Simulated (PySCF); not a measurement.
# Unknowns

[PySCF 2.14.0 with density-fitted response routines: GFN2-xTB geometry; shielding tensors at PBE0/pcSseg-1 (GIAO); no solvent; averaged over atoms made equivalent by symmetry, fast rotation or ring inversion; one conformer; non-relativistic]

Shifts are taken against calculated references (same method and geometry level): ¹H (31.72 ppm) and ¹³C (186.93 ppm) against TMS. Splittings of carbon signals by F and P are missing where no couplings were computed. Where no couplings were computed, multiplicities follow the n + 1 count of equivalent neighbours, and m marks all less simple cases (inequivalent or close neighbours, rings, F or P nearby). Shifts are as computed. Against solution values, carbons near 30 ppm lie about +3 ppm off and those near 130 ppm about +5 ppm. Of 1211 compounds with measured shifts, 218 miss one by over three times the rms of a fit or turn the order of signals round; such compounds aren't used in these exercises.

**Question.** C7H9F. ¹H NMR (500 MHz, computed): δ 2.55 (m, 1H), 2.20 (m, 1H), 1.84 (m, 1H), 1.65 (s, 3H), 1.59 (m, 1H), 0.83 (m, 1H), 0.04 (m, 1H). ¹³C{¹H} NMR (computed): δ 171.5 (C), 114.5 (C), 39.5 (CH2), 24.7 (CH), 19.3 (CH2), 14.9 (CH), 13.3 (CH3). Identify the compound.

**Answer.** `CC1=C(F)[C@@H]2C[C@@H]2C1`. The formula gives 3 degrees of unsaturation (2 rings in the answer). 7 carbon signals for 7 carbons: no two carbons are equivalent. Carbon types of the structure: 2 × C, 2 × CH, 2 × CH2, 1 × CH3, which accounts for all hydrogens. δC 171.5, 114.5: fully substituted alkene carbon. δC 39.5: allylic sp3 CH2; saturated and bonded to C and H only. δC 13.3: allylic methyl carbon; saturated and bonded to C and H only. δH 1.65: hydrogen on an allylic methyl carbon; allylic position.

This is the structure that produced the data.

**Question.** C7H9F. ¹H NMR (500 MHz, computed): δ 6.72 (m, 1H), 6.21 (m, 1H), 6.18 (m, 1H), 5.94 (m, 1H), 5.93 (m, 1H), 5.82 (m, 1H), 5.59 (m, 1H), 5.57 (m, 1H), 5.52 (m, 1H). ¹³C{¹H} NMR (computed): δ 144.1 (CH), 140.7 (CH), 139.4 (CH), 135.5 (CH), 127.0 (CH2), 118.4 (CH2), 94.0 (CH). What is it?

**Answer.** SMILES C=C/C=C\[C@H](F)C=C. Rings plus π bonds: 3 (no ring in the answer). 7 carbon signals for 7 carbons: no two carbons are equivalent. Carbon types of the structure: 5 × CH, 2 × CH2, which accounts for all hydrogens. δC 144.1, 140.7, 139.4, 135.5: alkene CH; the olefinic region. δC 127.0, 118.4: terminal =CH2 carbon; an sp2 carbon of a C=C bond. δC 94.0: allylic sp3 CH bonded to F; deshielded by the electronegative neighbour. δH 6.21: hydrogen on an allylic sp3 CH bonded to F; its carbon carries F, which withdraws density.

The shifts were computed for this structure.

Of two timed runs behind this (PBE0/pcSseg-1 NMR shielding; inputs of 17 atoms), the shorter took 24 s of wall time and the longer 27 s, on one thread of Arm Neoverse V1 or Arm Neoverse V2. The hosts were shared, so the times are rough.
